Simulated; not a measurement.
Coupled-cluster diagnostics for Cu(py)(NCS) (C6H5CuN2S).

Geometry of the singlet (r2SCAN-D4/def2-SVP):

```xyz
15

Cu   -0.747    1.228    1.273
N    -0.020    0.034    0.039
C    -0.656   -0.232   -1.126
C    -0.144   -1.115   -2.071
C     1.071   -1.756   -1.815
C     1.729   -1.483   -0.612
C     1.156   -0.588    0.285
H    -1.603    0.289   -1.290
H    -0.698   -1.293   -2.995
H     1.498   -2.455   -2.539
H     2.681   -1.958   -0.364
H     1.641   -0.349    1.236
N    -1.445    2.372    2.452
C    -1.916    3.139    3.238
S    -2.546    4.167    4.291
```

Correlated methods freeze 22 core orbitals.

(1) Estimate the CCSD(T) correlation energy, the shares of MP2 and (T), T1 and the reference's ⟨S²⟩ for: charge 0, singlet, own geometry in def2-SVP; and the rough time on 4 threads of Arm Neoverse V1 on a shared host.

Results:

(1) 
```
                          state     basis  correlation (eV)  MP2 share (%)  (T) share (%)     T1  ⟨S²⟩ (pure)  wall time                  remarks
charge 0, singlet, own geometry  def2-SVP           -44.049           95.7            4.6  0.020  0.00 (0.00)    2.7 min  restricted SCF unstable
```
Customary marks for T1 are 0.02 (closed shells), 0.045 (open shells) and about 0.05 (3d metals). T1 exceeds 0.02 in 1 of 1 rows and 0.045 in 0; the higher it lies, the less the single-reference result can be trusted.
